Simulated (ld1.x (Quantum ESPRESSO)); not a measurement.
## Pseudopotential generation for Po: TM, LDA (PZ), scalar-relativistic.

ld1.x (Quantum ESPRESSO) 7.5 input, shortened:

```
&input
   title='Po', zed=84., rel=1, dft='PZ', iswitch=3,
   config='[Xe] 4f14 5d10 6s1.5 6p4.5'
 /
 &inputp
   pseudotype=2, tm=.true., lloc=2,
   nlcc=.true., new_core_ps=.true.
 /
3
6S  1  0   1.50   0.00  1.40  1.40  0.0
6P  2  1   4.50   0.00  1.95  1.95  0.0
5D  3  2  10.00   0.00  1.25  1.25  0.0
 &test
   configts(1)='5d10 6s1.5 6p4.5'
 /
```

All-electron outer shells of the reference configuration (LDA (PZ), scalar-relativistic, ld1.x):

```tsv
shell	level (eV)	outermost node (bohr)	outermost maximum (bohr)
5s	-172.98	0.43	0.76
5p	-107.12	0.47	0.83
5d	-34.12	0.50	0.99
6s	-17.70	0.96	1.77
6p	-6.13	1.10	2.27
```

Estimate the cutoffs (Ry, on a coarse ladder) from which the occupation-weighted sum of valence levels, in a spherical-Bessel basis at the reference potential, stays within 10 and 1 mRy of its value at 400 Ry.

100 Ry and 180 Ry.

What does a ghost test show?

Ghost states, extra bound levels that the all-electron valence spectrum of the same l lacks: s at -75.3 eV, p at -24.8 eV. A true bound ghost makes a file unfit for plane-wave use.

Its largest configuration-test error is -57 meV (5d10 6s2 6p1). 1 of 9 tests not solved or not reliable. Not counted: 5d9 6s2 6p4 (solver errors, printed error -2089 eV).

Time and hardware: the run behind this needed 4.8 s of wall time on one thread (processor not recorded).
